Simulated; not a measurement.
A nudged elastic band was laid between two geometries of GaH5O (7 atoms, charge 0, multiplicity 1).

Computed with RKS BLYP-D4/def2-SVP.

```json
{"movable images": "5", "climbing image": "yes", "spring": "5.0 eV/Å²", "optimiser": "quadratic models (default)", "start path": "through a guess of the saddle point", "force threshold": "0.05 eV/Å", "iteration limit": "60", "end points": "relaxed"}
```

Initial state:

```xyz
7
Properties=species:S:1:pos:R:3
Ga 0.023 0.123 0.062
H -0.139 0.647 1.560
H 1.422 0.281 -0.662
H -1.299 -0.066 -0.805
O 0.139 -2.032 0.632
H -0.749 -2.416 0.480
H 0.274 -2.086 1.601
```

Final state:

```xyz
7
Properties=species:S:1:pos:R:3
Ga -0.074 -0.220 -1.093
H 0.488 -1.368 3.532
H 1.206 0.684 -1.161
H -1.251 -0.406 -2.132
O -0.149 -1.187 0.446
H -0.940 -1.758 0.504
H 0.393 -1.292 2.772
```

Q: What changes between the two ends?

A: Bonds broken: Ga1–H2, O5–H7. Bonds formed: H2–H7. GaH5O becomes GaH3O + H2.

Q: Give the energies along the band, and the barrier.

A: It converged. The highest image is number 2 of 0 to 6, 0.88 eV above the ends, which have the same energy within 2 meV. A vibrational analysis at the climbing image gives one clearly imaginary mode, 1070i cm⁻¹: a first-order saddle point. The orbitals stay closed-shell, which can raise the energy where a bond breaks towards radicals; this wasn't checked here.

```json
{"image": "0", "path coordinate (Å)": "0.00", "energy (eV)": "0.00", "Ga1–H2 (Å)": "1.60", "O5–H7 (Å)": "0.98", "H2–H7 (Å)": "2.76"}
{"image": "1", "path coordinate (Å)": "0.72", "energy (eV)": "0.13", "Ga1–H2 (Å)": "1.62", "O5–H7 (Å)": "0.99", "H2–H7 (Å)": "1.86"}
{"image": "2", "path coordinate (Å)": "1.44", "energy (eV)": "0.88", "Ga1–H2 (Å)": "1.89", "O5–H7 (Å)": "1.33", "H2–H7 (Å)": "1.01"}
{"image": "3", "path coordinate (Å)": "2.56", "energy (eV)": "0.06", "Ga1–H2 (Å)": "2.78", "O5–H7 (Å)": "2.43", "H2–H7 (Å)": "0.77"}
{"image": "4", "path coordinate (Å)": "3.67", "energy (eV)": "0.03", "Ga1–H2 (Å)": "3.71", "O5–H7 (Å)": "2.49", "H2–H7 (Å)": "0.77"}
{"image": "5", "path coordinate (Å)": "4.79", "energy (eV)": "0.01", "Ga1–H2 (Å)": "4.40", "O5–H7 (Å)": "2.41", "H2–H7 (Å)": "0.77"}
{"image": "6", "path coordinate (Å)": "5.91", "energy (eV)": "0.00", "Ga1–H2 (Å)": "4.80", "O5–H7 (Å)": "2.39", "H2–H7 (Å)": "0.77"}
```

Q: What is the geometry of the highest image?

A: 
```xyz
7
Properties=species:S:1:pos:R:3
Ga 0.043 -0.193 -0.166
H -0.012 -0.097 1.722
H 1.455 0.305 -0.626
H -1.407 0.127 -0.689
O 0.190 -2.047 0.596
H -0.642 -2.560 0.533
H 0.045 -1.083 1.497
```

Q: What are the harmonic wavenumbers there?

A: 1070i, 419, 438, 488, 612, 680, 695, 739, 748, 1324, 1605, 1817, 1915, 1952, 3647 cm⁻¹.

Time of the run: 69 s on 2 threads of Arm Neoverse V2 (shared host), peak memory 0.12 GiB.
